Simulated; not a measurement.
**Nudged elastic band run: CH5AlF2**

Input file:

```yaml
crystal:
  periodic: [false, false, false]
  atoms:
    - { symbol: Al, position_ang: [0.055328, -0.070219, 0.275684] }
    - { symbol: C, position_ang: [0.034721, 0.188397, 2.220016] }
    - { symbol: H, position_ang: [-0.891962, -0.156447, 2.715966] }
    - { symbol: H, position_ang: [0.891754, -0.279046, 2.736945] }
    - { symbol: H, position_ang: [0.0989, 1.266244, 2.455188] }
    - { symbol: H, position_ang: [1.36728, -0.009855, -0.607771] }
    - { symbol: F, position_ang: [-1.397715, 0.206373, -0.518886] }
    - { symbol: F, position_ang: [-0.207458, -2.106617, 0.492517] }
    - { symbol: H, position_ang: [-0.493749, -2.19853, 1.380542] }
basis:
  gaussian: { orbitals: def2-SVP }
hamiltonian:
  xc: r2scan
neb:
  order_check: false
  images: 9
  f_tol: 0.05
  max_iterations: 60
  final_atoms:
    - { symbol: Al, position_ang: [-0.02523234, -0.51305178, -0.16825323] }
    - { symbol: C, position_ang: [-0.05190932, -0.19391024, 2.43246741] }
    - { symbol: H, position_ang: [-1.00401256, -0.02635076, 2.95096222] }
    - { symbol: H, position_ang: [0.7823369, -0.26169276, 3.14139353] }
    - { symbol: H, position_ang: [0.133147, 0.67644259, 1.78231315] }
    - { symbol: H, position_ang: [1.37036122, 0.12023153, -0.48827618] }
    - { symbol: F, position_ang: [-1.42379804, 0.377556, -0.30562086] }
    - { symbol: F, position_ang: [-0.20280433, -2.17239594, -0.10758033] }
    - { symbol: H, position_ang: [-0.12098952, -1.16652864, 1.91279528] }
  initial_path:
    images:
      - { positions_ang: [[0.055328, -0.070219, 0.275684], [0.034721, 0.188397, 2.220016], [-0.891962, -0.156447, 2.715966], [0.891754, -0.279046, 2.736945], [0.0989, 1.266244, 2.455188], [1.36728, -0.009855, -0.607771], [-1.397715, 0.206373, -0.518886], [-0.207458, -2.106617, 0.492517], [-0.493749, -2.19853, 1.380542]] }
      - { positions_ang: [[0.04461546, -0.05933211, 0.21969166], [0.0267408, 0.15358509, 2.23911607], [-0.91440136, -0.18427555, 2.71018934], [0.86644914, -0.36075781, 2.72905007], [0.12313233, 1.2211229, 2.49882986], [1.36483873, -0.01156115, -0.64226909], [-1.41000722, 0.1581167, -0.58580447], [-0.21489763, -2.06130771, 0.52336312], [-0.42937126, -2.01529035, 1.45803445]] }
      - { positions_ang: [[0.03390293, -0.04844523, 0.16369932], [0.0187606, 0.11877319, 2.25821614], [-0.93684071, -0.21210409, 2.70441268], [0.84114427, -0.44246961, 2.72115515], [0.14736466, 1.17600179, 2.54247172], [1.36239746, -0.0132673, -0.67676718], [-1.42229943, 0.1098604, -0.65272295], [-0.22233725, -2.01599842, 0.55420924], [-0.36499353, -1.83205071, 1.53552689]] }
      - { positions_ang: [[0.02319039, -0.03755834, 0.10770698], [0.0107804, 0.08396128, 2.27731621], [-0.95928007, -0.23993264, 2.69863602], [0.81583941, -0.52418142, 2.71326022], [0.17159699, 1.13088069, 2.58611358], [1.35995619, -0.01497346, -0.71126528], [-1.43459165, 0.0616041, -0.71964142], [-0.22977688, -1.97068913, 0.58505536], [-0.30061579, -1.64881106, 1.61301934]] }
      - { positions_ang: [[0.01247785, -0.02667146, 0.05171464], [0.0028002, 0.04914937, 2.29641627], [-0.98171943, -0.26776119, 2.69285936], [0.79053455, -0.60589323, 2.70536529], [0.19582932, 1.08575958, 2.62975543], [1.35751492, -0.01667961, -0.74576337], [-1.44688386, 0.01334779, -0.78655989], [-0.2372165, -1.92537985, 0.61590148], [-0.23623806, -1.46557142, 1.69051179]] }
      - { positions_ang: [[0.00176532, -0.01578457, -0.00427771], [-0.00518, 0.01433746, 2.31551634], [-1.00415879, -0.29558974, 2.6870827], [0.76522968, -0.68760503, 2.69747037], [0.22006165, 1.04063848, 2.67339729], [1.35507365, -0.01838576, -0.78026146], [-1.45917608, -0.03490851, -0.85347837], [-0.24465613, -1.88007056, 0.6467476], [-0.17186032, -1.28233177, 1.76800424]] }
      - { positions_ang: [[-0.00363421, -0.11523802, -0.03707281], [-0.01452586, -0.02731208, 2.33890656], [-1.00412954, -0.24174194, 2.7398586], [0.76865113, -0.60242258, 2.786255], [0.20267872, 0.9677993, 2.49518046], [1.35813117, 0.0093377, -0.7218644], [-1.45210047, 0.04758439, -0.74390687], [-0.23628577, -1.93853563, 0.49588201], [-0.16168616, -1.25917114, 1.79696245]] }
      - { positions_ang: [[-0.00903374, -0.21469146, -0.06986791], [-0.02387173, -0.06896162, 2.36229677], [-1.00410029, -0.18789415, 2.79263451], [0.77207257, -0.51724012, 2.87503964], [0.18529579, 0.89496012, 2.31696364], [1.36118868, 0.03706116, -0.66346735], [-1.44502486, 0.13007729, -0.63433536], [-0.22791541, -1.99700071, 0.34501642], [-0.151512, -1.23601052, 1.82592066]] }
      - { positions_ang: [[-0.01443327, -0.3141449, -0.10266302], [-0.03321759, -0.11061116, 2.38568698], [-1.00407105, -0.13404635, 2.84541041], [0.77549401, -0.43205767, 2.96382427], [0.16791286, 0.82212094, 2.13874681], [1.36424619, 0.06478462, -0.60507029], [-1.43794926, 0.2125702, -0.52476386], [-0.21954505, -2.05546579, 0.19415084], [-0.14133784, -1.21284989, 1.85487886]] }
      - { positions_ang: [[-0.01983281, -0.41359834, -0.13545812], [-0.04256346, -0.1522607, 2.40907719], [-1.0040418, -0.08019856, 2.89818631], [0.77891546, -0.34687521, 3.0526089], [0.15052993, 0.74928177, 1.96052998], [1.36730371, 0.09250807, -0.54667323], [-1.43087365, 0.2950631, -0.41519236], [-0.21117469, -2.11393087, 0.04328525], [-0.13116368, -1.18968927, 1.88383707]] }
      - { positions_ang: [[-0.02523234, -0.51305178, -0.16825323], [-0.05190932, -0.19391024, 2.43246741], [-1.00401256, -0.02635076, 2.95096222], [0.7823369, -0.26169276, 3.14139353], [0.133147, 0.67644259, 1.78231315], [1.37036122, 0.12023153, -0.48827618], [-1.42379804, 0.377556, -0.30562086], [-0.20280433, -2.17239594, -0.10758033], [-0.12098952, -1.16652864, 1.91279528]] }
```

Launched with:

```bash
$ dft run input.yaml --threads 2 --pin off --max-ram 3072MiB --backend cpu --events-out ev --progress --plain --runs-dir out
```

Output, in part (warnings, iteration lines, the closing report on the highest movable image, with atoms numbered from 0):

```
NEB end point (image 0): max|allowed force component| = 2.396e-2 eV/Å (the criterion of neb.relax_end_points is 1.000e-2)
NEB end point (image 10): max|allowed force component| = 2.894e-2 eV/Å (the criterion of neb.relax_end_points is 1.000e-2)
NEB iter   1: max|band force component| = 6.887e0 eV/Å  barrier→ = 1.2760 eV  barrier← = 2.8807 eV  Δτ_max = 0.2000 Å  (288 SCF iters)
NEB iter   2: max|band force component| = 2.312e0 eV/Å  barrier→ = 0.3733 eV  barrier← = 1.9780 eV  Δτ_max = 0.2000 Å  (279 SCF iters)
NEB iter   3: max|band force component| = 2.456e0 eV/Å  barrier→ = 0.1448 eV  barrier← = 1.7495 eV  Δτ_max = 0.1011 Å  (271 SCF iters)
NEB iter   4: max|band force component| = 1.322e0 eV/Å  barrier→ = 0.0786 eV  barrier← = 1.6833 eV  Δτ_max = 0.1196 Å  (254 SCF iters)
NEB iter   5: max|band force component| = 4.544e-1 eV/Å  barrier→ = 0.0908 eV  barrier← = 1.6955 eV  CI = image 4  Δτ_max = 0.0745 Å  (259 SCF iters)
NEB iter   6: max|band force component| = 2.707e-1 eV/Å  barrier→ = 0.0788 eV  barrier← = 1.6835 eV  CI = image 4  Δτ_max = 0.0418 Å  (259 SCF iters)
NEB iter   7: max|band force component| = 2.002e-1 eV/Å  barrier→ = 0.0792 eV  barrier← = 1.6839 eV  CI = image 4  Δτ_max = 0.0294 Å  (262 SCF iters)
NEB iter   8: max|band force component| = 5.649e-2 eV/Å  barrier→ = 0.0787 eV  barrier← = 1.6834 eV  CI = image 4  Δτ_max = 0.0419 Å  (267 SCF iters)
NEB iter   9: max|band force component| = 8.777e-2 eV/Å  barrier→ = 0.0778 eV  barrier← = 1.6825 eV  CI = image 4  Δτ_max = 0.0210 Å  (259 SCF iters)
NEB iter  10: max|band force component| = 4.533e-2 eV/Å  barrier→ = 0.0770 eV  barrier← = 1.6816 eV  CI = image 4  Δτ_max = 0.0209 Å  (264 SCF iters)
NEB iter  11: max|band force component| = 1.310e-1 eV/Å  barrier→ = 0.0760 eV  barrier← = 1.6807 eV  CI = image 4  Δτ_max = 0.0421 Å  (27 SCF iters)
NEB iter  12: max|band force component| = 1.570e-1 eV/Å  barrier→ = 0.0738 eV  barrier← = 1.6785 eV  CI = image 4  Δτ_max = 0.0420 Å  (253 SCF iters)
NEB iter  13: max|band force component| = 1.349e-1 eV/Å  barrier→ = 0.0714 eV  barrier← = 1.6760 eV  CI = image 4  Δτ_max = 0.0841 Å  (255 SCF iters)
NEB iter  14: max|band force component| = 1.802e-1 eV/Å  barrier→ = 0.0660 eV  barrier← = 1.6706 eV  CI = image 4  Δτ_max = 0.0842 Å  (256 SCF iters)
NEB iter  15: max|band force component| = 1.325e-1 eV/Å  barrier→ = 0.0604 eV  barrier← = 1.6651 eV  CI = image 4  Δτ_max = 0.0842 Å  (256 SCF iters)
NEB iter  16: max|band force component| = 2.586e-1 eV/Å  barrier→ = 0.0552 eV  barrier← = 1.6599 eV  CI = image 4  Δτ_max = 0.0419 Å  (256 SCF iters)
NEB iter  17: max|band force component| = 1.498e-1 eV/Å  barrier→ = 0.0529 eV  barrier← = 1.6575 eV  CI = image 4  Δτ_max = 0.0840 Å  (254 SCF iters)
NEB iter  18: max|band force component| = 1.574e-1 eV/Å  barrier→ = 0.0489 eV  barrier← = 1.6536 eV  CI = image 4  Δτ_max = 0.0839 Å  (255 SCF iters)
NEB iter  19: max|band force component| = 1.539e-1 eV/Å  barrier→ = 0.0459 eV  barrier← = 1.6506 eV  CI = image 4  Δτ_max = 0.0832 Å  (253 SCF iters)
NEB iter  20: max|band force component| = 1.097e-1 eV/Å  barrier→ = 0.0440 eV  barrier← = 1.6487 eV  CI = image 4  Δτ_max = 0.0837 Å  (251 SCF iters)
NEB iter  21: max|band force component| = 8.841e-2 eV/Å  barrier→ = 0.0428 eV  barrier← = 1.6475 eV  CI = image 4  Δτ_max = 0.0841 Å  (255 SCF iters)
NEB iter  22: max|band force component| = 8.188e-2 eV/Å  barrier→ = 0.0423 eV  barrier← = 1.6470 eV  CI = image 4  Δτ_max = 0.0842 Å  (249 SCF iters)
NEB iter  23: max|band force component| = 6.463e-2 eV/Å  barrier→ = 0.0420 eV  barrier← = 1.6467 eV  CI = image 4  Δτ_max = 0.0844 Å  (249 SCF iters)
NEB iter  24: max|band force component| = 5.512e-2 eV/Å  barrier→ = 0.0419 eV  barrier← = 1.6465 eV  CI = image 4  Δτ_max = 0.0845 Å  (248 SCF iters)
NEB iter  25: max|band force component| = 1.659e-1 eV/Å  barrier→ = 0.0418 eV  barrier← = 1.6464 eV  CI = image 4  Δτ_max = 0.0421 Å  (253 SCF iters)
NEB iter  26: max|band force component| = 1.884e-1 eV/Å  barrier→ = 0.0417 eV  barrier← = 1.6464 eV  CI = image 4  Δτ_max = 0.0210 Å  (254 SCF iters)
NEB iter  27: max|band force component| = 9.743e-2 eV/Å  barrier→ = 0.0417 eV  barrier← = 1.6464 eV  CI = image 4  Δτ_max = 0.0210 Å  (240 SCF iters)
NEB iter  28: max|band force component| = 5.400e-2 eV/Å  barrier→ = 0.0417 eV  barrier← = 1.6464 eV  CI = image 4  Δτ_max = 0.0210 Å  (237 SCF iters)
NEB iter  29: max|band force component| = 1.774e-2 eV/Å  barrier→ = 0.0417 eV  barrier← = 1.6464 eV  CI = image 4  Δτ_max = 0.0000 Å  (476 SCF iters)
Total energy: -13140.60562511 eV, -482.9083497004 hartree
Atom 0 at    -0.101241    -0.167166     0.170642 Å, force    -0.000297     0.000317     0.000185 eV/Å
Atom 1 at    -0.043286    -0.004789     2.191275 Å, force     0.000553    -0.000421     0.000127 eV/Å
Atom 2 at    -0.968123     0.546890     2.436563 Å, force     0.000171     0.000125    -0.000311 eV/Å
Atom 3 at    -0.026106    -0.817617     2.949538 Å, force    -0.000250    -0.000181     0.000167 eV/Å
Atom 4 at     0.819505     0.631075     2.452701 Å, force    -0.000289    -0.000035    -0.000226 eV/Å
Atom 5 at     1.083357     0.388785    -0.704615 Å, force     0.000031    -0.000054    -0.000078 eV/Å
Atom 6 at    -1.649113    -0.137296    -0.460709 Å, force     0.000050    -0.000144    -0.000041 eV/Å
Atom 7 at     0.203442    -2.049659     0.612120 Å, force    -0.000031     0.000902     0.001027 eV/Å
Atom 8 at     0.138665    -1.549923     1.502686 Å, force     0.000063    -0.000508    -0.000851 eV/Å
Dipole moment:     0.252124    -0.066951     0.559091 e Å
```

The run converged. The band force fell under the threshold earlier too, but the program's further tests of the path sent the band on. Beside the main top the profile has a ripple of under 15 meV (maxima at images 4, 8), which may be a very shallow well or noise. A structure lower than the last end lies on the path between it and the top, so the climb from that side starts below the end, which may itself be a saddle point or a shallow side well. A vibrational analysis at the climbing image gives one clearly imaginary mode, 298i cm⁻¹: a first-order saddle point. The orbitals stay closed-shell, which can raise the energy where a bond breaks towards radicals; this wasn't checked here.

Final band (atoms are numbered from 1 in the order of the input):

| image | path coordinate (Å) | energy (eV) | Al1–C2 (Å) | F8–H9 (Å) | C2–H9 (Å) |
| --- | --- | --- | --- | --- | --- |
| 0 | 0.00 | 0.000 | 1.96 | 0.94 | 2.58 |
| 1 | 0.66 | 0.010 | 1.96 | 0.94 | 2.56 |
| 2 | 1.33 | 0.027 | 1.97 | 0.94 | 2.48 |
| 3 | 1.99 | 0.028 | 1.97 | 0.94 | 2.40 |
| 4 | 2.65 | 0.042 | 2.03 | 1.02 | 1.70 |
| 5 | 3.32 | -0.937 | 2.27 | 1.59 | 1.18 |
| 6 | 3.99 | -1.585 | 2.57 | 2.11 | 1.11 |
| 7 | 4.65 | -1.617 | 2.57 | 2.43 | 1.10 |
| 8 | 5.32 | -1.610 | 2.58 | 2.32 | 1.10 |
| 9 | 6.00 | -1.615 | 2.59 | 2.28 | 1.10 |
| 10 | 6.67 | -1.605 | 2.62 | 2.26 | 1.10 |

Run time: 4.4 min on 2 threads of Intel(R) Xeon(R) 6975P-C (Granite Rapids), with other jobs on the host, peak memory 0.16 GiB.
